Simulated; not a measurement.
Consider the formal hydrolysis of a B–Si bond: `CCB(C)[SiH3]` + H₂O → `CCB(C)O` + SiH₄.

Isolated molecules relaxed with PBE0-D4/def2-TZVP; ΔE leaves out vibrations. CBS: MP2 limit from def2 TZ/QZ plus the TZ coupled-cluster correction, frozen cores. This one scheme is used for every species. Functionals use def2-TZVPP. Each species was taken in one conformer, which may not be the lowest.

**Question.** Is it downhill or uphill in electronic energy at CCSD(T)/CBS, and by how much? (An estimate is asked.)

**Answer.** The program gave: Downhill: ΔE = -163.6 kJ/mol.

**Question.** What do these levels give: PBE-D4, ωB97X-V, ωB97M-V, r2SCAN, PBE0, CCSD(T)/def2-TZVPP? (An estimate is asked.)

**Answer.** Computed: PBE-D4 -157.0, ωB97X-V -169.8, ωB97M-V -173.8, r2SCAN -170.8, PBE0 -164.9, CCSD(T)/def2-TZVPP -169.6 kJ/mol.

Largest T1 diagnostic among the species: 0.011.

The D4 term adds +8.4 kJ/mol with B3LYP and +5.0 kJ/mol with PBE0; it sums over pairs of atoms, weighted by their polarisabilities, and B3LYP, whose exchange is more repulsive, gets the larger term. In def2-TZVPP, CCSD(T) changes the Hartree–Fock value by +17.6 kJ/mol (the triples alone add +1.7 kJ/mol) and MP2 changes it by +15.9 kJ/mol.

B3LYP here is the variant with VWN-RPA as its local correlation; programs differ in this.

Wall times of runs on species here (3 to 16 atoms): PBE-D4/def2-TZVPP single point (4 runs), 0.25 to 4 s each; CCSD(T)/def2-TZVPP single point (4 runs), 0.3 s to 10 min each. They ran on 2 to 4 threads of Arm Neoverse V2 or Intel Xeon Platinum 8259CL (where recorded). Some hosts were shared with other jobs. The program was a development build.
